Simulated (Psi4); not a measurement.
HO, charge +1, triplet, geometry from GFN2-xTB (a state made from the parent by changing its charge; the spin is typed, not shown lowest). Base run: Psi4 with HF/def2-SV(P).

Input for Psi4:
```
memory 2 GB

molecule {
1 3
O    -0.00000000   -0.00000000   -0.11663637
H     0.00000000    0.00000000    0.93309097
}

set {
  basis def2-sv(p)
  reference uhf
  stability_analysis check
  scf_type pk
}

energy('scf')
print_variables()
```

The bond that is stretched is that between atoms 2 and 1. A test that says stable can miss a lower solution.

Each row names what was changed in the base input (with any setting that the change needs).

| change | ΔE vs base (mEh) | <S^2> | outcome |
|---|---|---|---|
| base | 0.000 | 2.016 | converged |
| stability_analysis = follow; reference = uhf | 0.000 | 2.016 | converged |
| bond × 1.25 | 29.309 | 2.054 | converged |
| stability_analysis = follow; reference = uhf; bond × 1.25 | 29.309 | 2.054 | converged |
| bond × 1.5 | 64.094 | 2.229 | converged |
| stability_analysis = follow; reference = uhf; bond × 1.5 | 64.094 | 2.229 | converged |
| bond × 1.8 | 91.764 | 2.542 | converged |
| stability_analysis = follow; reference = uhf; bond × 1.8 | 91.764 | 2.542 | converged |
| bond × 2.2 | - | - | not converged |
| stability_analysis = follow; reference = uhf; bond × 2.2 | - | - | not converged |
| bond × 3.0 | - | - | not converged |
| stability_analysis = follow; reference = uhf; bond × 3.0 | - | - | not converged |

On stretching, the SCF can end on different states; <S^2> shows the spin contamination of each.
